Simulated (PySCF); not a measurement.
## RuCp(CO)2(GeH3): computed shieldings and shifts

RuCp(CO)2(GeH3), C7H8GeO2Ru.

Geometry:
| atom | x (Å) | y (Å) | z (Å) |
| --- | --- | --- | --- |
| Ru1 | 0.167 | 0.364 | -0.378 |
| C2 | -0.963 | 0.486 | 1.560 |
| C3 | 0.050 | 1.502 | 1.568 |
| C4 | 1.314 | 0.862 | 1.502 |
| C5 | 1.092 | -0.555 | 1.454 |
| C6 | -0.312 | -0.780 | 1.508 |
| H7 | -2.037 | 0.650 | 1.619 |
| H8 | -0.123 | 2.575 | 1.620 |
| H9 | 2.284 | 1.357 | 1.496 |
| H10 | 1.862 | -1.324 | 1.418 |
| H11 | -0.804 | -1.752 | 1.514 |
| C12 | 1.532 | 0.255 | -1.630 |
| O13 | 2.400 | 0.190 | -2.380 |
| C14 | -0.818 | 1.460 | -1.503 |
| O15 | -1.438 | 2.155 | -2.175 |
| Ge16 | -0.877 | -1.518 | -1.581 |
| H17 | -2.346 | -1.718 | -1.130 |
| H18 | -0.141 | -2.848 | -1.277 |
| H19 | -0.904 | -1.369 | -3.121 |

GIAO calculations in PySCF 2.14 on the PBE0-D3(BJ)/def2-SVP structure: isolated species, scalar relativity only through the core potential, equivalent atoms averaged; basis pcSseg-1 (pcSseg-2 on Ge, def2-TZVP on Ru).

**Question.** Give the isotropic shieldings (ppm) with B3LYP, PBE, PBE0.

**Answer.** 
```tsv
atoms	environment	B3LYP	PBE	PBE0
Ge16	germanium bonded to Ru, 3 H	1477	1468	1527
O13/O15	oxygen bonded to C	-72.4	-59.3	-70.5
C12/C14	carbon bonded to O, Ru	-45.0	-29.5	-39.4
C2/C3/C4/C5/C6	carbon bonded to 2 C, Ru, H	88.4	90.0	94.5
H7/H8/H9/H10/H11	hydrogen on a carbon bonded to 2 C, Ru	26.46	26.21	26.28
H17/H18/H19	hydrogen on a germanium bonded to Ru	27.51	27.15	27.36
HOMO–LUMO gap (eV)	–	5.56	4.00	6.01
```

**Question.** And the chemical shifts, against references computed in the same way?

**Answer.** 
```
           atoms  nucleus, reference  B3LYP    PBE   PBE0
         O13/O15       $^{17}$O, H2O  406.5  394.0  405.0
         C12/C14       $^{13}$C, TMS  224.2  209.5  223.8
  C2/C3/C4/C5/C6       $^{13}$C, TMS   90.8   90.0   89.9
H7/H8/H9/H10/H11        $^{1}$H, TMS   4.92   4.99   4.99
     H17/H18/H19        $^{1}$H, TMS   3.87   4.05   3.90
```

**Question.** Which part of the shielding of Ge16 depends on the functional?

**Answer.** Diamagnetic: B3LYP 2755, PBE 2755, PBE0 2755 ppm; paramagnetic: B3LYP -1278, PBE -1288, PBE0 -1228 ppm. The diamagnetic part, set mainly by inner electrons, hardly moves; the paramagnetic part goes with low-lying magnetically allowed excitations and carries the spread.

Ru is described by an effective core potential, so it has no shielding of its own here; spin–orbit effects on the atoms bonded to it, which can be large, are absent, and the values of these neighbours are rough. Relativistic effects, spin–orbit coupling among them, are left out; they matter for Ge and for the light atoms bonded to it. The averaged C atoms aren't alike in the static structure (σ from 77 to 95 ppm); the average presumes fast exchange among these sites. Unscaled 17O shifts of doubly bonded oxygen tend to come out too high, by tens of ppm or more. Experimental scales use liquid or dissolved standards, which lie at an offset from isolated H2O (liquid H2O: subtract about 36 ppm).

Cost: 3 timed runs behind this (inputs of 19 atoms) took 4.8 to 7.5 min of wall time each, on one thread of Intel Xeon at 2.5 GHz. The hosts were shared with other jobs, which can slow a run.
